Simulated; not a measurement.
A set of 12 reactions (substitution), with CCSD(T)/CBS values in kJ/mol:

```
                                                                          reaction     ΔE
                       `C[CH2][AlH][CH2]C` + `NBCl` → `CNBCl` + `C[CH2][AlH][CH3]`   11.6
                                    `N[CH2][Zn][F]` + `CCN` → `CCNCN` + `[F][ZnH]`   15.9
                                           `CC(O)(F)CO` + H–F → `CC(O)(F)CF` + H₂O    3.7
`CC(C)[Si]Cl` + `Cl[SiH2][NH][GeH2][Cl]` → `C[N]([SiH2]Cl)[GeH2][Cl]` + `CC[Si]Cl`   35.8
                                          `COCS[SiH3]` + H₂S → `[SiH3]SCS` + CH₃OH  -10.4
                                            `CBS` + `[Na][SH]` → `C[S][Na]` + `BS`   88.3
                  `CC1(C)C=CC=C1` + `ClB(Cl)[SeH]` → `C[Se]B(Cl)Cl` + `CC1C=CC=C1`    2.0
                                             `N#CCC#N` + `BCO` → `BCOC#N` + `CC#N`   24.1
                     `C[SiH2]OB[SiH3]` + `CC(N)=S` → `CNC(C)=S` + `[SiH3]BO[SiH3]`   75.6
                                       `COB(N)O` + `C1CNC1` → `CN1CCC1` + `NB(O)O`  -41.6
                                   `FC(Cl)C[SiH3]` + `BO` → `BOC(F)Cl` + `C[SiH3]`   26.5
                                    `[SiH3]C1(Cl)CC1` + HCl → `ClC1(Cl)CC1` + SiH₄   71.6
```

Computed with an electronic-structure code on PBE0-D4/def2-TZVP structures; ΔE is electronic, products minus reactants. CCSD(T)/CBS adds triple-zeta CCSD(T) − MP2 to the extrapolated MP2 energy (def2 sets, frozen cores). This one scheme is used for every species. DFT in def2-TZVPP. B3LYP here is the variant with VWN-RPA as its local correlation; programs differ in this. For Ge, Na, Se outer-core shells are correlated without core-valence functions, which leaves a few kJ/mol of doubt a bond. Scalar relativity is left out up to krypton. Each species was taken in one conformer, which may not be the lowest. Close contacts that the SMILES don't draw, and that count in the energies: O···B 1.68 Å in `BCO`.

(1) Give the mean, mean absolute and largest difference (level minus CCSD(T)/CBS, kJ/mol) for: PBE-D4, r2SCAN-D4, B3LYP-D4, ωB97X-V, ωB97M-V, PBE0, B3LYP, HF/def2-TZVPP, MP2/def2-TZVPP, SCS-MP2/def2-TZVPP, HF/def2-QZVPP, HF/CBS(def2), MP2/CBS(def2), CCSD/CBS(def2). (Estimate.)

The largest T1 diagnostic in the set is 0.018, for `[F][ZnH]` (customary mark 0.02).

CCSD(T)/CBS is a level of theory with its own doubt, and the functionals carry their triple-zeta basis error, so these figures describe this set and don't rank the functionals.

Answers

(1) The calculation gave: 
```
             level  mean  mean absolute  largest
            PBE-D4  -2.9            3.7     -8.3
         r2SCAN-D4  -2.2            5.0    -14.0
          B3LYP-D4  -3.8            5.5    -19.7
           ωB97X-V  -2.8            4.6    -11.7
           ωB97M-V  -1.1            3.0     -5.3
              PBE0  -2.8            3.6    -10.8
             B3LYP  -4.6            7.2    -20.8
     HF/def2-TZVPP  -7.1           10.1    -44.6
    MP2/def2-TZVPP   0.9            1.9      7.3
SCS-MP2/def2-TZVPP  -1.0            1.9     -4.8
     HF/def2-QZVPP  -7.1           10.1    -45.3
      HF/CBS(def2)  -7.1           10.1    -45.4
     MP2/CBS(def2)   1.2            3.3     -6.5
    CCSD/CBS(def2)  -0.2            0.9     -4.5
```

Wall times of runs on species here (2 to 17 atoms): PBE-D4/def2-TZVPP single point (48 runs), 0.2 to 7.5 s each on 2 to 4 threads, plus one NVIDIA H100 GPU for 4 of the runs; B3LYP-D4/def2-TZVPP single point (48 runs), 0.25 to 17 s each on 2 to 4 threads, plus one NVIDIA H100 GPU for 4 of the runs; wB97X-V/def2-TZVPP single point (48 runs), 0.4 to 19 s each on 2 to 4 threads, plus one NVIDIA H100 GPU for 4 of the runs; CCSD(T)/def2-QZVPP single point (11 runs), 0.75 to 87 s each on 2 to 4 threads, plus one NVIDIA H100 GPU for one of the runs; MP2/def2-QZVPP single point (34 runs), 5.5 to 72 s each on 2 to 4 threads, plus one NVIDIA H100 GPU for 4 of the runs; PBE0-D4/def2-TZVP vibrational analysis (38 runs), 0.8 s to 8.7 min each on 2 to 4 threads. They ran on various AMD EPYC, Arm Neoverse and Intel Xeon processors (where recorded). Some hosts and some GPUs were shared, so the times are rough. The program was a development build.
